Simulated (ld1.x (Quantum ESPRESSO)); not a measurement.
**Ag ultrasoft: all-electron and pseudo phase curves**

* Element: silver
* Generator: ld1.x (Quantum ESPRESSO) 7.5
* Type: ultrasoft
* Functional: PBE
* Relativity: fully relativistic
* Frozen core: [Kr]
* Valence charge: 11
* Reference configuration: 4d9 5s0 5p0 (charge +2)
* Partial waves: 5s (bound, empty): rcut 1.15, rcutus 1.30 bohr; 5s channel at -1 Ry: rcut 1.15, rcutus 1.30 bohr; 5p (bound, empty): rcut 1.85, rcutus 2.55 bohr; 5p channel at 1.9 Ry: rcut 1.85, rcutus 2.55 bohr; 4d (bound): rcut 1.25, rcutus 1.40 bohr; 4d channel at 2.4 Ry: rcut 1.25, rcutus 1.40 bohr
* Local potential: all-electron potential smoothed inside 1.10 bohr (lloc = -1)
* Core correction: Bessel-smoothed model core, default radius (core density twice the valence density)
* Augmentation charge: built from norm-conserving waves at rcut, not smoothed further

Open shells are filled in proportion to 2j + 1 (rel_dist='average').

The phase is arctan(r·u′/u) with u = r·R(r), unwrapped; energies in Ry, scanned from -4 to 5 Ry. A pole is an energy at which the radial function vanishes at the test radius. The pseudo phase is shifted by a multiple of π to meet the all-electron one at the reference energy, and phase errors are pseudo minus all-electron; the curves can meet again beyond the range given. Levels narrower than the energy grid can be missing from the lists of poles.

A narrow feature of the pseudo curve, probably an extra level, lies near -0.86 Ry in the s channel; the grid steps over it, so the window and error are not given (n/a).

| channel | radius (bohr) | reference energy (Ry) | poles, all-electron | poles, pseudo | unbroken range about the reference energy with phases within 0.05 rad | phase error 1 Ry above the reference energy (rad) |
| --- | --- | --- | --- | --- | --- | --- |
| s | 2.73 | -1.53 | -0.06 | -0.01 | n/a | n/a |
| p1/2 | 2.73 | -1.08 | 0.98 | 0.98 | the whole range | -0.001 |
| p3/2 | 2.73 | -1.04 | 1.16 | 1.16 | below 4.1 | -0.001 |
| d3/2 | 2.73 | -2.15 | -2.02, 3.24 | -2.02, -0.79, 4.09 | below -1.3 | -0.087 |
| d5/2 | 2.73 | -2.11 | -1.97, 3.29 | -1.97, -0.85, 4.08 | below -1.3 | -0.117 |

Note: ghost states, extra bound levels that the all-electron valence spectrum of the same l lacks: p1/2 at -127.3 eV, p3/2 at -125.5 eV, s at -74.1 eV (d3/2, d5/2 not tested). A true bound ghost makes a file unfit for plane-wave use. Its overlap operator is not positive definite in a basis up to 400 Ry (lowest eigenvalue d3/2 -0.21, d5/2 -0.12), so the file is unfit for use: the generalised eigenproblem breaks down once the basis is large enough, and its test numbers describe a broken file.

Phases in the d3/2 channel:

```tsv
E (Ry)	all-electron	pseudo
-4.00	1.352	1.351
-3.76	1.340	1.340
-3.52	1.326	1.325
-3.28	1.308	1.307
-3.04	1.282	1.280
-2.80	1.241	1.239
-2.56	1.152	1.148
-2.32	0.687	0.676
-2.08	-1.480	-1.481
-1.84	-1.705	-1.712
-1.60	-1.782	-1.796
-1.36	-1.833	-1.866
-1.12	-1.881	-1.985
-0.88	-1.934	-3.893
-0.64	-2.000	-4.916
-0.40	-2.091	-5.036
-0.16	-2.228	-5.133
0.08	-2.453	-5.250
0.32	-2.837	-5.423
0.56	-3.384	-5.708
0.80	-3.863	-6.169
1.04	-4.156	-6.713
1.28	-4.327	-7.111
1.52	-4.435	-7.346
1.76	-4.509	-7.487
2.00	-4.562	-7.580
2.24	-4.603	-7.645
2.48	-4.636	-7.693
2.72	-4.664	-7.730
2.96	-4.688	-7.760
3.20	-4.709	-7.785
3.44	-4.729	-7.807
3.68	-4.747	-7.825
3.92	-4.766	-7.843
4.16	-4.784	-7.858
4.40	-4.803	-7.873
4.64	-4.823	-7.887
4.88	-4.846	-7.901
```

Time and hardware: the run behind this needed 2.2 s of wall time on one thread (processor not recorded).
